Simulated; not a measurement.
Reaction (ligand exchange at the Si–C bond): `B[CH]([SiH3])[GeH3]` + `C[SiH](O)S` → `C[SiH](S)O[SiH3]` + `B[CH2][GeH3]`

Calculated with an electronic-structure code (gas phase, PBE0-D4/def2-TZVP geometries, no zero-point term in ΔE). CCSD(T)/CBS is the MP2 limit (def2-TZVPP, def2-QZVPP) plus CCSD(T) − MP2 in def2-TZVPP, frozen cores. Functionals use def2-TZVPP. For Ge outer-core shells are correlated without core-valence functions, which leaves a few kJ/mol of doubt a bond. Scalar relativity is left out up to krypton. Each species was taken in one conformer, which may not be the lowest.

`B[CH]([SiH3])[GeH3]`:

```xyz
13

B    -1.303    0.155    1.046
C    -0.229    0.622    0.064
Si   -0.369    0.020   -1.701
Ge    1.333   -0.315    0.880
H    -1.682   -0.985    1.018
H    -1.738    0.882    1.894
H     0.001    1.689    0.110
H     0.915    0.207   -2.433
H    -1.423    0.777   -2.428
H    -0.714   -1.425   -1.708
H     1.529   -1.676    0.197
H     1.118   -0.535    2.389
H     2.561    0.583    0.672
```

`C[SiH](O)S`:

Cartesian coordinates in Å:
```
C -0.271 0.727 1.141
Si -0.241 -0.523 -0.225
O 1.183 -1.331 -0.063
S -0.447 0.354 -2.168
H -1.210 1.284 1.131
H -0.168 0.230 2.109
H 0.553 1.436 1.034
H -1.406 -1.446 -0.175
H 1.422 -1.933 -0.770
H 0.584 1.203 -2.013
```

`C[SiH](S)O[SiH3]`:

Cartesian coordinates in Å:
```
C -1.941 0.584 -0.519
Si -0.366 0.790 0.436
S 0.947 1.940 -0.805
O 0.290 -0.665 0.798
Si 1.397 -1.724 0.212
H -2.637 -0.048 0.038
H -2.418 1.551 -0.694
H -1.752 0.113 -1.486
H -0.570 1.493 1.725
H 1.864 2.129 0.159
H 1.120 -2.040 -1.213
H 2.767 -1.161 0.328
H 1.300 -2.963 1.021
```

`B[CH2][GeH3]`:

Cartesian coordinates in Å:
```
B 1.374 0.578 0.309
C 0.523 -0.163 -0.718
Ge -1.239 -0.299 0.205
H 1.384 1.776 0.342
H 1.975 -0.026 1.153
H 0.795 -1.200 -0.923
H 0.292 0.372 -1.641
H -1.830 1.097 0.449
H -1.100 -1.038 1.545
H -2.173 -1.096 -0.720
```

```csv
level,ΔE (kJ/mol)
ωB97M-V,-90.4
PBE,-80.3
SCS-MP2/def2-TZVPP,-96.3
CCSD/def2-TZVPP,-94.6
```

Q: What does CCSD(T)/CBS give? (An estimate is asked.)

A: The calculation gave: -90.2 kJ/mol. The listed levels differ from it by -0.2, 9.9, -6.1, -4.4 kJ/mol.

Largest T1 diagnostic among the species: 0.012.

From PBE to PBE0 (25 % exact exchange), in def2-TZVPP and without D4, ΔE moves by −4.3 kJ/mol. In def2-TZVPP, CCSD(T) changes the Hartree–Fock value by +28.1 kJ/mol (the triples alone add +4.1 kJ/mol) and MP2 changes it by +28.7 kJ/mol.

CCSD(T)/CBS has its own doubt, a few kJ/mol and more with outer-core shells, so smaller differences from it don't rank the levels.

Wall-clock times of runs on species here (10 to 13 atoms): PBE0-D4/def2-TZVPP single point (4 runs), 2.7 to 6.5 s each on 2 to 4 threads; B97M-V/def2-TZVPP single point (2 runs), 10 to 12 s each on 2 threads; wB97M-V/def2-TZVPP single point (4 runs), 12 to 23 s each on 2 to 4 threads; PBE0-D4/def2-TZVP relaxation (4 runs), 19 s to 6.5 min each on 2 to 4 threads; PBE0-D4/def2-TZVP vibrational analysis (2 runs), 1.7 to 2.5 min each on 2 threads; CCSD(T)/def2-TZVPP single point (4 runs), 81 s to 6.6 min each on 2 to 4 threads. They ran on Arm Neoverse V1 or Arm Neoverse V2. The hosts were shared, so the times are rough. The program was a development build.
